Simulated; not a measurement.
Ionisation ladder of zirconium, from Zr XXII to Zr XXX. Each ion is in the ground configuration listed by NIST, and IE = E(next ion) - E(this ion). Method: scalar-relativistic Kohn-Sham, PBEsol, spin-polarised, spherical densities, point nucleus; open shells are filled with parallel spins first (spin-orbit coupling, left out, can overturn this in heavy ions); computed with a radial shooting solver on a logarithmic mesh with Libxc functionals.

species    configuration  E (hartree)  IE, Delta-SCF (eV)  -e(HOMO) (eV)     HOMO  <r> HOMO (bohr)  IE, NIST (eV)       kind  error (eV)
Zr XXII         [Ar] 3d1  -3339.09297              921.23         891.60    3d up            0.369            922     theory        -0.8
Zr XXIII            [Ar]  -3305.23836              1098.7         1071.9       3p            0.403           1092  semi-emp.        +6.7
Zr XXIV     [Ne] 3s2 3p5  -3264.86185              1153.0         1126.1  3p down            0.399           1145  semi-emp.        +8.3
Zr XXV      [Ne] 3s2 3p4  -3222.49135              1206.7         1180.3  3p down            0.395           1205  semi-emp.        +1.3
Zr XXVI     [Ne] 3s2 3p3  -3178.14632              1278.5         1250.3    3p up            0.390           1277  semi-emp.        +1.5
Zr XXVII    [Ne] 3s2 3p2  -3131.16266              1335.4         1307.3    3p up            0.386           1344  semi-emp.        -8.6
Zr XXVIII   [Ne] 3s2 3p1  -3082.08650              1391.7         1364.0    3p up            0.383           1392  semi-emp.        -0.3
Zr XXIX         [Ne] 3s2  -3030.94120              1523.8         1499.1       3s            0.391           1525  semi-emp.        -1.3
Zr XXX          [Ne] 3s1  -2974.94141              1585.4         1560.4    3s up            0.388         1582.4  semi-emp.        +3.1

Reference values: NIST Atomic Spectra Database (exp. = measured, semi-emp. = semi-empirical, theory = theoretical value adopted there). Errors are taken from the NIST values before rounding. The ionisation energy per charge of the ion left behind rises most, in proportion, at Zr XXIII ([Ar]), from 41.874 to 47.770 eV. Against the entries that are not theoretical the mean signed error is +0.1 % and the largest +0.7 %. Open shells are spherical and high-spin; term and fine-structure splittings are not resolved.

Timing: 10 timed runs behind this took 0.11 to 5.4 s of wall time each (median 0.16 s), on one thread (processor not recorded).
